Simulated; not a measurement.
Reactions of `N=[C]([SiH3])[GeH3]`.

Program: an electronic-structure code. Geometries: PBE0-D4/def2-TZVP. ΔE: electronic, gas phase. CBS: MP2 limit from def2 TZ/QZ plus the TZ coupled-cluster correction, frozen cores. This one scheme is used for every species. For Ge outer-core shells are correlated without core-valence functions, which leaves a few kJ/mol of doubt a bond. Scalar relativity is left out up to krypton. Each species was taken in one conformer, which may not be the lowest. Close contacts that the SMILES don't draw, and that count in the energies: S···Al 2.53 Å in `F[SiH]([AlH2])S`.

Problem. Order these by ΔE at CCSD(T)/CBS, lowest first. (An estimate is asked.)
A. `N=[C]([SiH3])[GeH3]` + `C[SiH2][GeH2][OH]` → `[OH][GeH2][SiH2][SiH3]` + `C[C](=N)[GeH3]`
B. `N=[C]([SiH3])[GeH3]` + H–F → `N=C(F)[SiH3]` + GeH₄
C. `N=[C]([SiH3])[GeH3]` + `F[SiH]([AlH2])S` → `F[SiH](S)[GeH3]` + `N=[C]([AlH2])[SiH3]`

Solution. C (-5.6 kcal/mol), A (-0.7 kcal/mol), B (+4.4 kcal/mol).

Largest T1 diagnostic: 0.014, for `N=C(F)[SiH3]`.

Wall times of runs on species here: PBE0-D4/def2-TZVP vibrational analysis (7 runs), 1.2 s to 5.6 min each. They ran on 2 to 4 threads of Arm Neoverse V2 or Intel Xeon at 2.5 GHz (where recorded). Some shared hosts; development build.
